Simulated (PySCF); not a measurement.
# 19F chemical shifts

Level of theory: NMR shieldings at PBE0/pcSseg-1/GIAO, coordinates at the GFN2-xTB level, in PySCF 2.14 (gas phase, one conformer, averaged over atoms made equivalent by symmetry, fast rotation or ring inversion, non-relativistic Hamiltonian).

Shieldings were converted by a linear fit to measured shifts: 19F (scatter 6.0 ppm rms, 7.0 ppm with the 5 outliers that the fit left out vs CFCl3, solution or neat liquid, with a term for F on sp3 carbon). Occasional misses reach two or three times the rms, and more in compound classes unlike the fitted ones.

Task: Give the 19F shifts of `N#C[C@@H]1CO[C@H](F)O1`.

Result: 
```csv
compound,environment,δ (ppm)
N#C[C@@H]1CO[C@H](F)O1,fluorine on an sp3 carbon,-81.9
```

Task: Order these by 19F shift, lowest first.
A. CCS(=O)(=O)COC(F)F
B. C=C[SiH2][C@@](C)(Cl)CF
C. Cc1nn(C)nc1C(F)(F)F

Result: B (-204.1 ppm, fluorine on an sp3 carbon), A (-79.3 ppm, fluorine of a CF2 group), C (-62.9 ppm, fluorine of a CF3 group).

Run times: 4 timed runs behind this (PBE0/pcSseg-1 NMR shielding; inputs of 12 to 18 atoms) took 17 s to 1.8 min of wall time each, on one thread of Arm Neoverse V1 or Arm Neoverse V2 (where recorded). Some hosts were shared, so the times are rough.
